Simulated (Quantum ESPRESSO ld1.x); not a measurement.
Task: Po V, configuration [Hg] (the NIST ground configuration). All-electron calculation, Dirac Kohn-Sham, revPBE, spin-unpolarised, spherical densities, point nucleus. Program: ld1.x of Quantum ESPRESSO 7.5. Some entries of the table are withheld. Estimate them.

orbital  occ.  eigenvalue (eV)  <r^2> (bohr^2)  <r> (bohr)
1s1/2       2         -93158.0       0.0003352     0.01553
2s1/2       2         -16830.9        0.005014     0.06464
2p1/2       2         -16176.2        0.003517     0.05291
2p3/2       4         -13719.2        0.004695     0.06208
3s1/2       2         -4115.27         0.03246         (1)
3p1/2       2         -3819.89         0.02944      0.1587
3p3/2       4         -3267.84         0.03573      0.1754
3d3/2       4         -2787.17         0.02715         (2)
3d5/2       6         -2670.64         0.02885         (3)
4s1/2       2         -988.482          0.1545      0.3698
4p1/2       2         -859.575          0.1562      0.3704
4p3/2       4         -722.625          0.1866      0.4052
4d3/2       4         -513.822          0.1921         (4)
4d5/2       6         -488.273          0.2023         (5)
4f5/2       6         -216.744          0.2160      0.4260
5s1/2       2         -212.018          0.7343      0.8098
4f7/2       8         -210.764          0.2221      0.4320
5p1/2       2         -166.685          0.8304      0.8589
5p3/2       4         -139.527           1.006      0.9453
5d3/2       4         -75.4856           1.476       1.136
5d5/2       6         -71.9624           1.570       1.171
6s1/2       2         -53.6657           3.954       1.884

Result: 
(1) 3s1/2 <r> (bohr): 0.1681
(2) 3d3/2 <r> (bohr): 0.1521
(3) 3d5/2 <r> (bohr): 0.1571
(4) 4d3/2 <r> (bohr): 0.4079
(5) 4d5/2 <r> (bohr): 0.4189

Time and hardware: the run behind this took 1.2 s (wall time) on one thread (processor not recorded).
